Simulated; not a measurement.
Species: Rg. Configuration: [Rn] 5f13 6d9 7s1 7p2 (a chosen configuration; the ground configuration is not known). Method: scalar-relativistic Kohn-Sham, r2SCAN, spin-polarised, spherical densities, finite nucleus; open shells are filled with parallel spins first (spin-orbit coupling, left out, can overturn this in heavy ions); meta-GGA in the generalised Kohn-Sham scheme; Fermi nuclear charge, rms radius 6.05 fm (estimated from 0.836 A^(1/3) + 0.57 fm); computed with a radial shooting solver on a logarithmic mesh with Libxc functionals.

Local quantities along the radius. ELF = 1/(1 + alpha^2) is the electron localisation function; alpha = (tau - tau_W)/tau_unif compares the Pauli kinetic energy density with that of the uniform gas (summed over spins). tau is taken from the large components.

```
   r/bohr * ELF (the largest magnitude, 1, reaches the edge; | marks zero)
0.0007346 |                                                      *
 0.001012 |                                                      *
 0.001404 |                                                      *
 0.001934 |                                                      *
 0.002663 |                                                      *
 0.003697 |                                                      *
 0.005091 |                                                    *
 0.007068 |                                              *
 0.009733 |                             *
  0.01351 |                 *
  0.01861 |                         *
  0.02583 |                                       *
  0.03557 |                                      *
  0.04899 |                      *
    0.068 |                        *
  0.09365 |                                     *
     0.13 |                       *
    0.179 |                        *
   0.2485 |                                      *
   0.3422 |                 *
   0.4751 |                              *
   0.6543 |                               *
    0.901 |                       *
    1.251 |                              *
    1.723 |                         *
    2.391 |                    *
    3.293 |                      *
    4.571 |                       *
    6.295 |           *
    8.739 |*
    12.03 *
```

On this mesh the ELF has minima near r = 0.014, 0.058, 0.15, 0.34, 0.90, 2.4 bohr, which separate the shells, and maxima near 0.030 (0.76), 0.094 (0.70), 0.25 (0.70), 0.56 (0.65), 1.3 (0.56), 3.9 (0.45).

Self-consistent cycle (total energy in hartree, residual of the potential): 1: -45779.33580, 2e+01; 2: -45783.91172, 1e+01; 3: -45784.29975, 2e+00; 4: -45784.14042, 3e-01; 5: -45784.26291, 2e-02; 6: -45784.27620, 2e-03; 7: -45784.27662, 4e-04; 8: -45784.27670, 2e-04; 9: -45784.27669, 3e-05; 10: -45784.27669, 2e-06.

Run time: the calculation behind this needed 0.43 s of wall time on one thread (processor not recorded).
